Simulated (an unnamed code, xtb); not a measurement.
One start relaxed at several levels (xtb for GFN2-xTB, else the unnamed code in def2-TZVP; the unnamed code runs unrestricted): Ga(Me)Cl (intended: SMILES [CH3][Ga][Cl]), torsions set: Cl6-Ga1-C2-H3 = 0 deg.

```xyz
6

Ga     0.8634     1.2583     0.0042
C     -0.7314    -0.2442    -0.1289
H     -0.2938    -1.1999     0.1549
H     -1.0294    -0.2627    -1.1753
H     -1.5731     0.0048     0.5113
Cl     2.7643     0.4437     0.6338
```
Charge 0, spin multiplicity 2.

Saddle points are followed down their imaginary modes. Bonds are judged by distance (1.2 times the sum of covalent radii, 1.32 for bridging hydrogen, 1.5 where pieces are held stiffly; atoms across a flat four-ring of two O, N, S or halogen bridges, and doubly bridged s-block atoms, are not joined).

The multiplicity alone is fixed; the levels may sit in different spatial states.

```csv
level,first stationary point,lowering from it (kcal/mol),final structure,point group,Cl–Ga bonds (Å),C–Ga bonds (Å),C–H bonds (Å),lowest mode (cm⁻¹),"rough cost (core-s, shared machine)"
GFN2-xTB,"first-order saddle, 42i cm⁻¹",0.1,same bonds,C1,2.163,2.193,1.086 to 1.089,42,-
PBE,"first-order saddle, 48i cm⁻¹",0.1,same bonds,Cs,2.207,2.027,1.095 to 1.099,53,300
B3LYP (VWN5),(withheld),(withheld),same bonds,Cs,(withheld),(withheld),(withheld),58,500
```

Problem. Estimate the withheld B3LYP (VWN5) entries.

Solution. 
- B3LYP (VWN5), first stationary point: first-order saddle, 53i cm⁻¹
- B3LYP (VWN5), lowering from it (kcal/mol): 0.2
- B3LYP (VWN5), Cl–Ga bonds (Å): 2.212
- B3LYP (VWN5), C–Ga bonds (Å): 2.035
- B3LYP (VWN5), C–H bonds (Å): 1.087 to 1.091

GFN2-xTB: This xTB method has no spin polarisation; the multiplicity only sets the occupations.
PBE, B3LYP (VWN5): At the end point <S²> = 0.75.
